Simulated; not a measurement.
The first iterations of a band of CH6BNO + ClH (12 atoms, charge 0, multiplicity 1).

Level of theory: RKS r2SCAN/def2-SVP.

```
movable images  : 7
climbing image  : yes
spring          : 5.0 eV/Å²
optimiser       : quadratic models (default)
start path      : through a guess of the saddle point
force threshold : 0.05 eV/Å
iteration limit : 60
end points      : relaxed
```

Image 0:

```xyz
12
Properties=species:S:1:pos:R:3
B 0.052 -0.300 0.188
N -0.002 -0.109 1.613
H -0.872 -0.223 2.121
H 0.816 -0.320 2.177
O 1.304 -0.500 -0.323
H 1.310 -0.530 -1.286
C -1.258 -0.161 -0.677
H -2.110 -0.708 -0.241
H -1.549 0.905 -0.699
H -1.141 -0.494 -1.720
Cl -0.132 2.992 1.236
H -0.030 1.682 1.476
```

Image 8:

```xyz
12
Properties=species:S:1:pos:R:3
B 0.092 0.340 0.123
N -0.130 0.194 1.743
H -0.459 -0.745 1.985
H 0.776 0.350 2.193
O 1.144 -0.587 -0.091
H 1.361 -0.652 -1.027
C -1.303 0.112 -0.629
H -1.690 -0.914 -0.482
H -2.090 0.824 -0.327
H -1.172 0.247 -1.716
Cl 0.646 2.174 0.001
H -0.788 0.892 2.093
```

| iteration | highest image above the first end (eV) | largest band force component (eV/Å) |
| --- | --- | --- |
| 1 | 3.530 | 18.737 |
| 2 | 1.900 | 2.645 |
| 3 | 1.136 | 1.894 |
| 4 | 0.745 | 1.841 |

Question: Does the band converge within its limit, and where does its top end?

Answer: The run converged. It ended after 13 iterations with the highest image 0.386 eV above the first end. A vibrational analysis at the climbing image gives one clearly imaginary mode, 408i cm⁻¹: a first-order saddle point. The orbitals stay closed-shell, which can raise the energy where a bond breaks towards radicals; this wasn't checked here.

Time of the run: 2.8 min on 4 threads of Arm Neoverse V2, with other jobs on the host, peak memory 0.18 GiB.
